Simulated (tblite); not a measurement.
C5H8F2O.
SMILES with atom numbers: `[CH3:1][CH2:2][C@@:3]([CH3:4])([F:5])[C:6](=[O:7])[F:8]` (hydrogens: H9, H10, H11 on C1; H12, H13 on C2; H14, H15, H16 on C4)

Computed with GFN2-xTB (tblite), gas phase: L-BFGS steps from a force-field or distance-geometry start until the largest atomic force falls under 0.01 eV/Å.

Step 8: E = -770.4182 eV
```
atom  x, y, z in Å  |  force x, y, z in eV/Å
C1     -2.0535   -0.0131    0.1043    0.149   0.054  -0.031
C2     -0.6635   -0.6117    0.3215   -0.194   0.091   0.080
C3      0.5137    0.0567   -0.4110    0.083  -0.137   0.215
C4      1.7795   -0.7081   -0.0388    0.146  -0.021  -0.105
F5      0.2769   -0.0195   -1.7777    0.079   0.105   0.072
C6      0.7572    1.5240   -0.0475   -0.007  -0.020   0.112
O7      1.7284    2.0011    0.4326   -0.396  -0.178  -0.166
F8     -0.3153    2.3013   -0.3052    0.016   0.050  -0.081
H9     -2.1932    0.8726    0.7192   -0.044   0.005  -0.037
H10    -2.1873    0.2672   -0.9373   -0.039  -0.054  -0.013
H11    -2.8115   -0.7504    0.3726    0.099   0.139  -0.028
H12    -0.4192   -0.6029    1.3811   -0.038  -0.046   0.162
H13    -0.6717   -1.6525   -0.0111    0.014   0.049  -0.053
H14     2.6349   -0.3370   -0.5962    0.015   0.006  -0.039
H15     1.6557   -1.7701   -0.2409    0.031   0.071   0.007
H16     1.9613   -0.5487    1.0228    0.084  -0.115  -0.096
```

Step 9: E = -770.4290 eV
```
atom  x, y, z in Å  |  force x, y, z in eV/Å
C1     -2.0535   -0.0089    0.1029    0.134   0.049  -0.013
C2     -0.6641   -0.6109    0.3279   -0.173   0.077   0.061
C3      0.5197    0.0563   -0.3992   -0.003  -0.175   0.145
C4      1.7894   -0.7135   -0.0425    0.053   0.035  -0.076
F5      0.2751   -0.0132   -1.7651    0.084   0.089   0.017
C6      0.7534    1.5272   -0.0423   -0.005  -0.164   0.066
O7      1.7246    2.0058    0.4348   -0.424  -0.070  -0.138
F8     -0.3252    2.2910   -0.3184    0.125   0.073  -0.024
H9     -2.1998    0.8774    0.7156   -0.006   0.015  -0.059
H10    -2.1891    0.2641   -0.9415    0.004  -0.042   0.027
H11    -2.8166   -0.7408    0.3721    0.123   0.099  -0.023
H12    -0.4225   -0.6073    1.3896   -0.066  -0.057   0.111
H13    -0.6765   -1.6491   -0.0158    0.029   0.068  -0.007
H14     2.6409   -0.3356   -0.6032   -0.023  -0.023  -0.018
H15     1.6646   -1.7770   -0.2447    0.028   0.143  -0.007
H16     1.9720   -0.5566    1.0184    0.121  -0.116  -0.062
```

Step 10: E = -770.4394 eV
```
atom  x, y, z in Å  |  force x, y, z in eV/Å
C1     -2.0517   -0.0036    0.1011    0.072   0.044   0.008
C2     -0.6666   -0.6095    0.3358   -0.071   0.020   0.039
C3      0.5248    0.0531   -0.3854   -0.097  -0.143   0.030
C4      1.7997   -0.7179   -0.0471   -0.052   0.076  -0.015
F5      0.2754   -0.0053   -1.7519    0.071   0.047  -0.027
C6      0.7467    1.5260   -0.0370   -0.038  -0.236   0.011
O7      1.7157    2.0093    0.4354   -0.313   0.048  -0.049
F8     -0.3329    2.2827   -0.3321    0.167   0.059   0.006
H9     -2.2064    0.8826    0.7113    0.035   0.053  -0.068
H10    -2.1908    0.2602   -0.9454    0.054  -0.018   0.040
H11    -2.8189   -0.7294    0.3711    0.110   0.033  -0.005
H12    -0.4272   -0.6126    1.3999   -0.098  -0.063   0.045
H13    -0.6806   -1.6442   -0.0203    0.023   0.061   0.046
H14     2.6468   -0.3344   -0.6109   -0.048  -0.032  -0.015
H15     1.6737   -1.7814   -0.2487    0.023   0.153  -0.037
H16     1.9849   -0.5667    1.0128    0.159  -0.101  -0.007
```

Step 11: E = -770.4477 eV
```
atom  x, y, z in Å  |  force x, y, z in eV/Å
C1     -2.0494    0.0016    0.1000    0.005   0.037   0.021
C2     -0.6697   -0.6084    0.3430    0.035  -0.039   0.017
C3      0.5270    0.0481   -0.3738   -0.131  -0.061  -0.061
C4      1.8072   -0.7203   -0.0506   -0.107   0.081   0.042
F5      0.2766    0.0020   -1.7417    0.048  -0.008  -0.052
C6      0.7399    1.5205   -0.0328   -0.072  -0.178  -0.018
O7      1.7035    2.0141    0.4358   -0.138   0.090   0.047
F8     -0.3361    2.2764   -0.3433    0.117   0.028  -0.003
H9     -2.2110    0.8881    0.7062    0.067   0.094  -0.061
H10    -2.1910    0.2568   -0.9479    0.092   0.008   0.025
H11    -2.8190   -0.7194    0.3703    0.076  -0.027   0.018
H12    -0.4331   -0.6183    1.4090   -0.114  -0.058  -0.001
H13    -0.6838   -1.6390   -0.0230    0.003   0.016   0.079
H14     2.6506   -0.3341   -0.6176   -0.063  -0.015  -0.024
H15     1.6818   -1.7822   -0.2530    0.010   0.104  -0.067
H16     1.9988   -0.5770    1.0080    0.171  -0.074   0.039
```

**Question.** Estimate the geometry and energy of step 12. (The exact step hangs on the optimiser's Hessian estimate; all steps are aligned on step 11, rigid shifts and turns removed.)

**Answer.** E = -770.4536 eV, largest force 0.162 eV/Å
```
atom  x, y, z in Å  |  force x, y, z in eV/Å
C1     -2.0477    0.0057    0.0998   -0.028   0.026   0.022
C2     -0.6723   -0.6080    0.3483    0.080  -0.065   0.000
C3      0.5266    0.0432   -0.3665   -0.094   0.025  -0.087
C4      1.8107   -0.7206   -0.0523   -0.093   0.053   0.068
F5      0.2777    0.0069   -1.7357    0.027  -0.055  -0.056
C6      0.7350    1.5138   -0.0297   -0.080  -0.037  -0.017
O7      1.6914    2.0207    0.4372    0.004   0.045   0.112
F8     -0.3358    2.2713   -0.3516    0.014   0.005  -0.036
H9     -2.2131    0.8941    0.7009    0.084   0.114  -0.046
H10    -2.1889    0.2545   -0.9488    0.105   0.025  -0.003
H11    -2.8182   -0.7127    0.3701    0.043  -0.057   0.036
H12    -0.4396   -0.6237    1.4154   -0.105  -0.045  -0.015
H13    -0.6863   -1.6351   -0.0234   -0.019  -0.046   0.084
H14     2.6517   -0.3346   -0.6227   -0.073   0.017  -0.033
H15     1.6884   -1.7805   -0.2577   -0.012   0.038  -0.081
H16     2.0128   -0.5860    1.0052    0.147  -0.043   0.052
```

The energy changes by -0.0059 eV. The first-order estimate −F·Δx gives -0.0084 eV and the mean of the old and new forces, exact on a quadratic surface, -0.0059 eV. The step makes an angle of 61° with the force vector and moves no atom by more than 0.017 Å.

Run on one thread, Arm Neoverse N1, shared host.
